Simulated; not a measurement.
Ideal-gas functions of C₄H₃IO (`Ic1ccco1`) at 600 K and 1 bar, from a frequency run at PBE0-D4/def2-TZVP.

Molar mass 193.97 g/mol, point group Cs (symmetry number 1), electronic degeneracy 1, moments of inertia 53.944, 496.64, 550.584 u Å². Harmonic wavenumbers (cm⁻¹, unscaled): 182, 231, 321, 617, 635, 750, 821, 877, 901, 921, 1033, 1093, 1150, 1209, 1248, 1412, 1508, 1611, 3270, 3289, 3302.

Use S(trans) = R[1.5 ln M + 2.5 ln T − 1.1517]; rotational temperatures θ = 24.2544 K / I; S(rot) = R[ln(√π/σ · √(T³/θAθBθC)) + 1.5]; for each mode x = 1.438777 ν̃/T, S = R[x/(eˣ − 1) − ln(1 − e⁻ˣ)] and H = RT x/(eˣ − 1); 1 cm⁻¹ = 0.0119627 kJ/mol; R = 8.31446 J/(mol·K).

By hand: the entropy, in J/(mol·K).

Translation 189.1. Rotation: θ = 0.4496, 0.0488, 0.0441 K, giving 125.9. Vibration, mode by mode: 15.27, 13.33, 10.69, 5.78, 5.58, 4.47, 3.91, 3.51, 3.36, 3.23, 2.62, 2.34, 2.10, 1.88, 1.74, 1.27, 1.06, 0.87, 0.03, 0.03, 0.03, in all 83.1. Electronic 0.0. Sum 398.1 J/(mol·K).

By hand: H − E and G − E in kJ/mol, counted from the electronic energy.

Zero-point energy ½ × 26381 × 0.0119627 = 157.8; thermal vibration 29.2; translation, rotation and pV give 4 RT = 20.0. H − E = 207.0 kJ/mol, and G − E = 207.0 − 600 × 398.1/1000 = -31.9 kJ/mol.

Vibration gives 21 % of the entropy.

Wall-clock times of runs on this molecule (9 atoms): PBE0-D4/def2-TZVP relaxation, 30 s; PBE0-D4/def2-TZVP vibrational analysis, 96 s. They ran on one NVIDIA H100 GPU, with 2 threads of AMD EPYC 7R13. The hosts and some GPUs were shared, so the times are rough. The program was a development build.
